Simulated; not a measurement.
Molecular dynamics of Li27HCO

The input (input.yaml):

```yaml
crystal:
  lattice:
    - [10.47, 0.0, 0.0]
    - [0.0, 10.47, 0.0]
    - [0.0, 0.0, 18.49]
  atoms:
    - { symbol: Li, position: [0.0, 0.0, 0.0540833] }
    - { symbol: Li, position: [0.3333333, 0.0, 0.0540833] }
    - { symbol: Li, position: [0.6666667, 0.0, 0.0540833] }
    - { symbol: Li, position: [0.0, 0.3333333, 0.0540833] }
    - { symbol: Li, position: [0.3333333, 0.3333333, 0.0540833] }
    - { symbol: Li, position: [0.6666667, 0.3333333, 0.0540833] }
    - { symbol: Li, position: [0.0, 0.6666667, 0.0540833] }
    - { symbol: Li, position: [0.3333333, 0.6666667, 0.0540833] }
    - { symbol: Li, position: [0.6666667, 0.6666667, 0.0540833] }
    - { symbol: Li, position: [0.1666667, 0.1666667, 0.1484586] }
    - { symbol: Li, position: [0.5, 0.1666667, 0.1484586] }
    - { symbol: Li, position: [0.8333333, 0.1666667, 0.1484586] }
    - { symbol: Li, position: [0.1666667, 0.5, 0.1484586] }
    - { symbol: Li, position: [0.5, 0.5, 0.1484586] }
    - { symbol: Li, position: [0.8333333, 0.5, 0.1484586] }
    - { symbol: Li, position: [0.1666667, 0.8333333, 0.1484586] }
    - { symbol: Li, position: [0.5, 0.8333333, 0.1484586] }
    - { symbol: Li, position: [0.8333333, 0.8333333, 0.1484586] }
    - { symbol: Li, position: [0.0, 0.0, 0.242834] }
    - { symbol: Li, position: [0.3333333, 0.0, 0.242834] }
    - { symbol: Li, position: [0.6666667, 0.0, 0.242834] }
    - { symbol: Li, position: [0.0, 0.3333333, 0.242834] }
    - { symbol: Li, position: [0.3333333, 0.3333333, 0.242834] }
    - { symbol: Li, position: [0.6666667, 0.3333333, 0.242834] }
    - { symbol: Li, position: [0.0, 0.6666667, 0.242834] }
    - { symbol: Li, position: [0.3333333, 0.6666667, 0.242834] }
    - { symbol: Li, position: [0.6666667, 0.6666667, 0.242834] }
    - { symbol: C, position: [0.1688191, 0.3298665, 0.4081769] }
    - { symbol: H, position: [0.134221, 0.4137467, 0.4379227] }
    - { symbol: O, position: [0.1961335, 0.2636453, 0.459556] }
basis:
  ecutwfc: 420.0
kpoints:
  mp_grid: { grid: [2, 2, 1] }
hamiltonian:
  xc: pbe
  dispersion: d3bj
scf:
  occupations: { method: fermi_dirac, width: 0.15 }
  lower_state_search: "off"
md:
  timestep: 0.75
  n_steps: 130
  ensemble: nve
  initial_velocities: zero
  seed: 201361
  initial_site_velocities:
    - { site: 27, velocity: [0.007889, 0.0, -0.021674] }
    - { site: 28, velocity: [0.007889, 0.0, -0.021674] }
    - { site: 29, velocity: [0.007889, 0.0, -0.021674] }
  constraints: [{ sites: [0, 1, 2, 3, 4, 5, 6, 7, 8] }]
```

Command:

```bash
$ dft run input.yaml --threads 2 --pin off --max-ram 5120MiB --backend cpu --events-out ev --progress --plain --runs-dir out
```

It starts from an unrelaxed structure (largest force component 2.12 eV/Å).

Output, in part (step lines):

```
md step     0: t =     0.00 fs  T =   294.7 K  F+E_penalty+E_count = -6354.77164403 eV  E_kin = 0.799994 eV  conserved = -6353.97165014 eV  (12 SCF iters)
[... lines left out ...]
```

The steps, from the saved trajectory:

```
time (fs)  T (K)  potential energy less start (eV)  conserved less start (meV/atom)
        0    295                             0.000                             0.00
        3    370                            -0.207                            -0.09
        6    421                            -0.344                            -0.08
        9    422                            -0.346                            -0.06
       12    415                            -0.330                            -0.08
       15    374                            -0.217                            -0.02
       18    423                            -0.351                            -0.08
       21    488                            -0.527                            -0.07
       24    533                            -0.650                            -0.08
       27    549                            -0.693                            -0.09
       30    516                            -0.601                            -0.06
       33    534                            -0.651                            -0.02
       36    649                            -0.965                            -0.13
       39    654                            -0.977                            -0.08
       42    603                            -0.839                            -0.06
       45    552                            -0.700                            -0.06
       48    518                            -0.608                            -0.06
       51    519                            -0.610                            -0.04
       54    569                            -0.749                            -0.09
       57    606                            -0.847                            -0.05
       60    684                            -1.058                            -0.06
       63    771                            -1.295                            -0.11
       66    759                            -1.265                            -0.11
       69    659                            -0.989                            -0.03
       72    632                            -0.917                            -0.08
       75    611                            -0.861                            -0.07
       78    594                            -0.813                            -0.05
       81    604                            -0.841                            -0.04
       84    660                            -0.995                            -0.07
       87    685                            -1.064                            -0.11
       90    694                            -1.087                            -0.12
       93    673                            -1.030                            -0.07
       96    656                            -0.982                            -0.02
```

The run went to its last step. The conserved energy stayed within 0.16 meV per atom of its start (net change -0.067 meV per atom), so the integration is sound. A run of 0.098 ps of so small a system gives no equilibrium averages. Limits of this set-up: coarse k mesh, thin slab, slab without dipole correction, a typed lattice constant that wasn't relaxed here.

Mean squared displacements from the first frame to the last: Li 0.04 Å², C 3.16 Å², H 2.62 Å², O 7.58 Å².

Last frame:

```xyz
30
Lattice="10.4700 0.0000 0.0000 0.0000 10.4700 0.0000 0.0000 0.0000 18.4900" Properties=species:S:1:pos:R:3
Li 0.000 0.000 1.000
Li 3.490 0.000 1.000
Li 6.980 0.000 1.000
Li 0.000 3.490 1.000
Li 3.490 3.490 1.000
Li 6.980 3.490 1.000
Li 0.000 6.980 1.000
Li 3.490 6.980 1.000
Li 6.980 6.980 1.000
Li 1.717 1.786 2.746
Li 5.330 1.642 2.540
Li 8.888 1.857 2.787
Li 1.794 5.168 2.771
Li 5.238 5.217 2.660
Li 8.885 5.131 2.776
Li 1.745 8.739 2.694
Li 5.208 8.745 2.661
Li 8.725 8.733 2.657
Li -0.023 -0.060 4.374
Li 3.503 -0.052 4.444
Li 6.963 0.002 4.305
Li -0.014 3.751 4.292
Li 4.054 3.238 4.072
Li 7.060 3.481 4.400
Li -0.016 7.062 4.404
Li 3.493 7.031 4.383
Li 6.967 6.993 4.286
C 1.740 3.233 5.785
H 1.171 3.298 6.874
O 3.019 3.006 5.931
```

The run took 26 min on 2 threads of Intel(R) Xeon(R) Platinum 8259CL CPU @ 2.50GHz (Skylake/Cascade Lake), on a shared host, peak memory 3.1 GiB.
